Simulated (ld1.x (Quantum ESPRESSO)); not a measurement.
## Building the PAW potential for francium (Fr) (LDA (PZ), scalar-relativistic).

| Item | Value |
| --- | --- |
| Element | francium |
| Generator | ld1.x (Quantum ESPRESSO) 7.5 |
| Type | PAW |
| Functional | LDA (PZ) |
| Relativity | scalar-relativistic |
| Frozen core | [Rn] |
| Valence charge | 1 |
| Reference configuration | 6d0 7s1 7p0 |
| Partial waves | 7s (bound): rcut 4.15, rcutus 4.75 bohr; 7s channel at 0.85 Ry: rcut 4.15, rcutus 4.75 bohr; 7p (bound, empty): rcut 4.15, rcutus 4.75 bohr; 7p channel at 3.85 Ry: rcut 4.15, rcutus 4.75 bohr; 6d (bound, empty): rcut 3.10, rcutus 4.35 bohr; 6d channel at 0.95 Ry: rcut 3.10, rcutus 4.35 bohr |
| Local potential | all-electron potential smoothed inside 4.65 bohr (lloc = -2) |
| Core correction | Bessel-smoothed model core, default radius (core density twice the valence density) |
| Augmentation charge | PSQ, inside the norm-conserving radii |

All-electron outer shells of the reference configuration (LDA (PZ), scalar-relativistic, ld1.x):

| shell | level (eV) | outermost node (bohr) | outermost maximum (bohr) |
| --- | --- | --- | --- |
| 6s | -28.70 | 0.88 | 1.58 |
| 6p | -12.34 | 1.01 | 1.93 |
| 7s | -2.34 | 2.12 | 4.52 |
| 7p | -0.65 | 2.80 | 6.83 |
| 6d | -0.31 | 1.29 | 4.36 |

(1) Does the generator finish with these settings?

## Answers

(1) No. ld1.x (Quantum ESPRESSO) 7.5 stopped with "new_paw_hamiltonian: negative rho": the spherical valence density built from the smooth waves and the augmentation charge turned negative at some radius.

Run time: the run behind this lasted 0.16 s of wall time on one thread (processor not recorded).
